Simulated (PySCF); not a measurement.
C3H9BN2, SMILES CB1NCCN1. Heavy atoms are numbered as in [CH3:1][B:2]1[NH:3][CH2:4][CH2:5][NH:6]1. Hydrogens are named by the atom that carries them.

Coordinates come from a B3LYP-D3(BJ)/def2-SVP optimisation. One conformer was computed; it need not be the lowest.

Method: ωB97X/def2-TZVP (PySCF).

ESP charges are fitted to the potential on shells at 1.4 to 2.0 van der Waals radii. Atomic charges (e), one atom of each kind:

```tsv
atom	IAO	Mulliken	meta-Löwdin	ESP fit	Löwdin
C1 (CH3)	-0.57	-0.44	(withheld)	-0.89	-0.26
B2	0.32	0.34	0.21	0.66	-0.79
N3 (NH)	-0.46	-0.46	(withheld)	-0.63	0.14
C4 (CH2)	-0.13	-0.07	-0.09	-0.02	-0.25
H on C1	0.14	0.12	0.12	0.20	0.14
H on N3	0.26	0.21	(withheld)	0.33	0.18
H on C4	0.11	0.09	0.09	0.07	0.12
```

**Question.** What belongs in the gaps? (The exact figures need the calculation; the answer reports its results.)

**Answer.** 
- C1 (CH3), meta-Löwdin: -0.46
- N3 (NH), meta-Löwdin: -0.38
- H on N3, meta-Löwdin: 0.23

Computed Mayer and Wiberg (Löwdin basis) orders of the bonds:
```
bond   Mayer  Wiberg
-----  -----  ------
C1–B2   1.00    1.28
B2–N3   1.23    1.58
N3–C4   0.97    1.25
C4–C5   1.01    1.18
B2–N6   1.23    1.58
C5–N6   0.97    1.25
```
